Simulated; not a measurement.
C35H36, a nanocrystal cut from cubic diamond. Charge 0, multiplicity 3. Geometry PBE-D4/def2-SVP, that of the neutral singlet; atoms count from 1.

Cartesian coordinates in Å:
```
C -1.184 -0.329 -2.203
C -1.591 1.751 -0.875
C -3.409 0.009 -1.059
C -1.816 -1.742 -0.184
C -2.223 0.338 1.145
C 0.611 1.401 -2.007
C 1.037 -0.697 -3.344
C 0.425 -2.098 -1.335
C 2.221 -0.368 -1.139
C 0.216 3.501 -0.663
C -0.396 2.098 1.344
C 1.807 1.748 0.212
C 0.000 0.000 0.000
C -0.641 -1.401 1.998
C 1.600 -1.757 0.846
C 1.186 0.359 2.197
C -0.216 -3.501 0.663
C -1.037 0.697 3.344
C 3.409 -0.009 1.059
C -2.252 0.702 -1.790
C -0.012 0.346 -2.941
C -0.426 2.462 -1.590
C -0.654 -1.058 -0.945
C -1.069 1.063 0.410
C -2.874 -0.688 0.197
C -1.265 -2.457 1.065
C -1.679 -0.342 2.416
C 1.178 0.706 -0.745
C 1.572 -1.395 -2.087
C 0.941 -2.807 -0.068
C 2.767 -1.048 0.132
C 0.750 2.803 0.593
C 0.119 1.390 2.612
C 2.359 1.034 1.461
C 0.545 -0.711 1.280
H -1.649 -1.088 -2.874
H -2.353 2.508 -0.577
H -3.894 -0.732 -1.730
H -4.185 0.754 -0.781
H -2.278 -2.496 -0.862
H -2.982 1.101 1.434
H 1.456 1.903 -2.534
H 0.587 -1.444 -4.033
H 1.870 -0.208 -3.893
H -0.046 -2.850 -2.009
H 3.059 0.141 -1.670
H -0.531 4.274 -0.382
H 1.042 4.024 -1.190
H -1.163 2.854 1.633
H 2.646 2.248 -0.324
H -0.246 -1.906 2.910
H 1.985 -2.261 1.763
H 1.573 -0.154 3.109
H -0.675 -4.271 0.007
H 0.164 -4.027 1.565
H -1.794 1.447 3.658
H -0.664 0.205 4.268
H 4.262 0.485 0.546
H 3.818 -0.507 1.965
H -2.633 1.211 -2.704
H -0.405 0.857 -3.848
H -0.817 2.961 -2.505
H -3.707 -1.194 0.734
H -2.107 -2.953 1.597
H -2.519 -0.849 2.940
H 2.334 -2.154 -2.371
H 1.707 -3.559 -0.363
H 3.522 -1.809 -0.165
H 1.218 3.551 1.272
H 0.590 2.146 3.279
H 2.818 1.792 2.135
```

Single mean-field runs in def2-SVP are fitted with def2-universal-jkfit. At PBE0-D4/def2-SVP a singlet of charge 0 lies 6.78 eV below the triplet at the same geometry.

Q: Estimate the Mulliken populations of the heavy atoms from the PBE0/def2-SVP orbitals of the program.

A: 
```json
{"atom": "C1", "charge (e)": "0.03", "spin (α − β)": "0.01"}
{"atom": "C2", "charge (e)": "0.03", "spin (α − β)": "0.01"}
{"atom": "C3", "charge (e)": "0.21", "spin (α − β)": "-0.01"}
{"atom": "C4", "charge (e)": "0.03", "spin (α − β)": "0.01"}
{"atom": "C5", "charge (e)": "0.03", "spin (α − β)": "0.01"}
{"atom": "C6", "charge (e)": "0.03", "spin (α − β)": "0.01"}
{"atom": "C7", "charge (e)": "0.21", "spin (α − β)": "-0.02"}
{"atom": "C8", "charge (e)": "0.03", "spin (α − β)": "0.01"}
{"atom": "C9", "charge (e)": "0.03", "spin (α − β)": "0.01"}
{"atom": "C10", "charge (e)": "0.21", "spin (α − β)": "-0.01"}
{"atom": "C11", "charge (e)": "0.03", "spin (α − β)": "0.01"}
{"atom": "C12", "charge (e)": "0.03", "spin (α − β)": "0.01"}
{"atom": "C13", "charge (e)": "-0.13", "spin (α − β)": "0.08"}
{"atom": "C14", "charge (e)": "0.03", "spin (α − β)": "0.01"}
{"atom": "C15", "charge (e)": "0.03", "spin (α − β)": "0.01"}
{"atom": "C16", "charge (e)": "0.03", "spin (α − β)": "0.01"}
{"atom": "C17", "charge (e)": "0.21", "spin (α − β)": "-0.01"}
{"atom": "C18", "charge (e)": "0.21", "spin (α − β)": "-0.02"}
{"atom": "C19", "charge (e)": "0.21", "spin (α − β)": "-0.01"}
{"atom": "C20", "charge (e)": "-0.03", "spin (α − β)": "0.00"}
{"atom": "C21", "charge (e)": "-0.03", "spin (α − β)": "0.00"}
{"atom": "C22", "charge (e)": "-0.03", "spin (α − β)": "0.00"}
{"atom": "C23", "charge (e)": "-0.24", "spin (α − β)": "0.06"}
{"atom": "C24", "charge (e)": "-0.24", "spin (α − β)": "0.06"}
{"atom": "C25", "charge (e)": "-0.03", "spin (α − β)": "0.00"}
{"atom": "C26", "charge (e)": "-0.03", "spin (α − β)": "0.00"}
{"atom": "C27", "charge (e)": "-0.03", "spin (α − β)": "0.00"}
{"atom": "C28", "charge (e)": "-0.24", "spin (α − β)": "0.06"}
{"atom": "C29", "charge (e)": "-0.03", "spin (α − β)": "0.00"}
{"atom": "C30", "charge (e)": "-0.03", "spin (α − β)": "0.00"}
{"atom": "C31", "charge (e)": "-0.03", "spin (α − β)": "0.00"}
{"atom": "C32", "charge (e)": "-0.03", "spin (α − β)": "0.00"}
{"atom": "C33", "charge (e)": "-0.03", "spin (α − β)": "0.00"}
{"atom": "C34", "charge (e)": "-0.02", "spin (α − β)": "0.00"}
{"atom": "C35", "charge (e)": "-0.24", "spin (α − β)": "0.06"}
```
Mulliken values depend strongly on the basis.

Q: Where does the spin sit?

A: Summed by element: C 0.38, H 1.62, of 2 unpaired in all. Largest on single atoms: C13 0.08, H41 0.06, H46 0.06.

Q: And the Mayer bond orders between heavy atoms (over 0.3, the first 40 of 52)?

A: C1–C20 1.02 (1.54 Å); C1–C21 1.02 (1.54 Å); C1–C23 0.98 (1.55 Å); C2–C20 1.01 (1.54 Å); C2–C22 1.01 (1.54 Å); C2–C24 0.98 (1.55 Å); C3–C20 1.06 (1.53 Å); C3–C25 1.06 (1.53 Å); C4–C23 0.98 (1.55 Å); C4–C25 1.01 (1.54 Å); C4–C26 1.01 (1.54 Å); C5–C24 0.97 (1.55 Å); C5–C25 1.02 (1.54 Å); C5–C27 1.02 (1.54 Å); C6–C21 1.02 (1.54 Å); C6–C22 1.02 (1.54 Å); C6–C28 0.98 (1.55 Å); C7–C21 1.06 (1.53 Å); C7–C29 1.06 (1.53 Å); C8–C23 0.97 (1.55 Å); C8–C29 1.02 (1.54 Å); C8–C30 1.02 (1.54 Å); C9–C28 0.97 (1.55 Å); C9–C29 1.02 (1.54 Å); C9–C31 1.02 (1.54 Å); C10–C22 1.06 (1.53 Å); C10–C32 1.06 (1.53 Å); C11–C24 0.98 (1.55 Å); C11–C32 1.02 (1.54 Å); C11–C33 1.02 (1.54 Å); C12–C28 0.98 (1.55 Å); C12–C32 1.01 (1.54 Å); C12–C34 1.01 (1.54 Å); C13–C23 0.91 (1.56 Å); C13–C24 0.91 (1.56 Å); C13–C28 0.91 (1.56 Å); C13–C35 0.91 (1.56 Å); C14–C26 1.02 (1.54 Å); C14–C27 1.02 (1.54 Å); C14–C35 0.97 (1.55 Å).
